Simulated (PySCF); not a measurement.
**EPR parameters of C4H6FOSi**

Compound: C4H6FOSi (doublet state).
Z-matrix (Å and degrees, GFN2-xTB geometry), rows numbered from 1:
```
O 
C   1  1.1944
C   2  1.5202  1  134.14
C   3  1.4998  2   87.88  1  -179.39
Si  4  1.8410  3  133.61  2   178.98
F   5  1.6117  4  105.44  3   178.42
C   4  1.5019  3   92.83  2    -0.34
H   3  1.0927  2  114.59  1   -61.45
H   3  1.0928  2  114.53  1    62.88
H   5  1.4596  4  113.90  3   -67.23
H   5  1.4592  4  113.62  3    63.91
H   7  1.0927  2  114.79  1   -62.99
H   7  1.0925  2  114.97  1    61.50
```

The hyperfine couplings belong to this conformer and change with its torsions.

Identity: `O=C1C[C]([SiH2]F)C1` [radical].

Computed, not measured: UKS B3LYP, pcH-1 on C F H O Si, non-relativistic, mean-field spin-orbit, GIAO in PySCF 2.14.0. Geometry: GFN2-xTB, one conformer, isolated molecule. Couplings are sensitive to structure, and on GFN2-xTB geometries they can be far from those on DFT ones. No stability test was run, so a lower SCF solution isn't excluded.

```json
{
 "g1, g2, g3": "2.00226, 2.00276, 2.00297",
 "g_iso": "2.00266",
 "Form of g": "rhombic: the two nearest values differ by 29 % of g3 − g1",
 "⟨S²⟩": "0.7540 (exact 0.7500)",
 "HOMO–LUMO gap, α and β orbitals": "5.11, 4.59 eV"
}
```

Isotropic coupling and dipolar principal values T1 to T3, in MHz; ρ(0) is the spin density at the nucleus:

```
atom  isotope  a_iso  of which spin–orbit     T1     T2     T3  Mulliken spin population  ρ(0) (bohr⁻³)
  O1      17O    0.8                  0.0   -1.1   -0.5    1.6                     -0.01        -0.0014
  C2      13C    4.7                  0.0   -1.4   -0.8    2.2                      0.01         0.0042
  C3      13C  -30.6                  0.0   -2.8    1.0    1.7                     -0.09        -0.0272
  C4      13C   85.4                 -0.1  -75.8  -74.7  150.5                      0.98         0.0760
 Si5     29Si   48.9                 -0.1   -1.7   -0.9    2.6                     -0.02        -0.0550
  F6      19F   -5.4                  0.0   -3.6    1.0    2.6                      0.00        -0.0013
  C7      13C  -30.5                  0.0   -2.9    1.4    1.5                     -0.09        -0.0271
  H8       1H  103.4                  0.0   -4.6   -3.6    8.2                      0.04         0.0231
  H9       1H  104.9                  0.0   -4.6   -3.6    8.2                      0.04         0.0235
 H10       1H   51.4                  0.0   -3.4   -1.8    5.2                      0.03         0.0115
 H11       1H   48.0                  0.0   -3.3   -1.9    5.3                      0.02         0.0107
 H12       1H  107.3                  0.0   -4.7   -3.6    8.3                      0.04         0.0240
 H13       1H  105.5                  0.0   -4.7   -3.5    8.2                      0.04         0.0236
```

Largest spin populations (Mulliken): C4 (+0.98), C7 (-0.09) and C3 (-0.09). C4 is the only atom above +0.15. The positive populations add up to 1.21 and the negative ones to -0.21, together 2S = 1. The angles at C4 add up to 360.0°, so it is planar.

Axes: g3 points within 9° of the C4–Si5 bond.

Under fast tumbling the dipolar parts average out, and these isotropic splittings remain: 4 × 1H (H8/H9/H12/H13, I = 1/2, 5 lines) with 3.76 mT, 2 × 1H (H10/H11, I = 1/2, 3 lines) with 1.77 mT and 1 × 19F (F6, I = 1/2, 2 lines) with 0.19 mT.

Nuclei that the bonding pattern makes equivalent are averaged, as if the motion that swaps them (rotation, inversion, ring flip) were fast.

The 13C coupling of C4 (85.4 MHz) shows only in satellite lines or after enrichment, since that isotope makes up about 1.07 % of natural carbon.

The 29Si coupling of Si5 (48.9 MHz) shows only in satellite lines or after enrichment, since that isotope makes up about 4.7 % of natural silicon.

The PySCF run behind this (13 atoms in its input) took 52 s (wall time) on one thread of Arm Neoverse V2, with a peak memory of 0.95 GiB. The host was shared with other jobs, which can slow a run.
